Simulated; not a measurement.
The aluminium ion Al+, configuration [He] 2s1 2p6 3s2 3p1 (not the ground configuration).

All-electron calculation, scalar-relativistic Kohn-Sham, PBEsol, spin-polarised, spherical densities, finite nucleus; open shells are filled with parallel spins first; Fermi nuclear charge, rms radius 3.061 fm. Program: a radial shooting solver on a logarithmic mesh with Libxc functionals.

Energy parts (eV):
| part | energy |
|---|---|
| total | -6471.216 |
| kinetic | 6482.101 |
| electron-nucleus | -15264.659 |
| Hartree | 2773.835 |
| exchange-correlation | -462.494 |

Orbitals (lengths in bohr, moments of r in powers of bohr; <r^-3> diverges for s and p1/2; r(90%) holds 90 % of the orbital's charge):
1s up: occ. 1; eigenvalue (eV) -1541.729; <r> 0.1203; r(90%) 0.215; <r^4> 0.0009851
1s down: occ. 1; eigenvalue (eV) -1539.949; <r> 0.1203; r(90%) 0.215; <r^4> 0.0009848
2s up: occ. 1; eigenvalue (eV) -134.9460; <r> 0.6093; r(90%) 0.958; <r^4> 0.3602
2s down: occ. 0; eigenvalue (eV) -131.6767; <r> 0.6123; r(90%) 0.964; <r^4> 0.3694
2p up: occ. 3; eigenvalue (eV) -97.0064; <r> 0.5757; r(90%) 0.963; <r^4> 0.3813; <r^-3> 38.36
2p down: occ. 3; eigenvalue (eV) -93.9899; <r> 0.5787; r(90%) 0.971; <r^4> 0.3936; <r^-3> 38.27
3s up: occ. 1; eigenvalue (eV) -18.6989; <r> 2.136; r(90%) 3.20; <r^4> 44.41
3s down: occ. 1; eigenvalue (eV) -17.4221; <r> 2.155; r(90%) 3.24; <r^4> 46.74
3p up: occ. 1; eigenvalue (eV) -11.9614; <r> 2.491; r(90%) 3.81; <r^4> 89.03; <r^-3> 2.813
3p down: occ. 0; eigenvalue (eV) -10.7910; <r> 2.541; r(90%) 3.91; <r^4> 98.89; <r^-3> 2.776

The highest occupied level is 3p up at -11.961 eV. The configuration is held as typed, so some empty levels lie below it. The electron density at the nucleus is 1460 e/bohr^3 (large components only). The spin density at the nucleus is 50.71 e/bohr^3 (1s 0.70, 2s 50.00, 3s 0.00). The density falls to 0.001 e/bohr^3 at r = 3.99 bohr. Summed over all electrons, <r^2> = 20.83 bohr^2, which gives a Langevin (diamagnetic) susceptibility term of -16.5 x 10^-6 cm^3/mol.

Timing: the run behind this took 0.15 s (wall time) on one thread (processor not recorded).
